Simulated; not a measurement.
Results of a calculation; reference values are marked as such.
The iridium ion Ir2+, 75 electrons, occupied as [Kr] 4d10 4f14 5s1 5p6 5d7 6s1 (not the ground configuration). Code: a radial shooting solver on a logarithmic mesh with Libxc functionals. Model: scalar-relativistic Kohn-Sham, PBEsol, spin-polarised, spherical densities, finite nucleus; open shells are filled with parallel spins first (spin-orbit coupling, left out, can overturn this in heavy ions); Fermi nuclear charge, rms radius 5.4032 fm.

Normalised radial functions P(r) = r R(r), r in bohr:

```
   r/bohr * 5d up (the largest magnitude, 0.889, reaches the edge; | marks zero)
 0.001018                             *
 0.001368                             *
 0.001855                             *
 0.002493                             *
 0.003379                             *
 0.004543                             *
 0.006108                             *
 0.008279                             *
  0.01113                             *
  0.01496                             *
  0.02028                             |*
  0.02727                             |*
  0.03666                             | *
  0.04968                             |   *
   0.0668                             |     *
  0.09053                             |       *
   0.1217                             |       *
   0.1636                             |    *
   0.2218                          *  |
   0.2982                  *          |
   0.4009                 *           |
   0.5433                          *  |
   0.7305                             |          *
   0.9821                             |                       *
    1.331                             |                          *
    1.789                             |                     *
    2.425                             |            *
    3.261                             |    *
    4.384                             |*
    5.941                             *
    7.988                             *
```

5d up: eigenvalue -29.423 eV, 2 radial nodes at r = 0.200, 0.585 bohr, <r> = 1.54 bohr, 90 % of the charge inside 2.34 bohr.

Time and hardware: the calculation behind this took 0.3 s on one thread (processor not recorded).
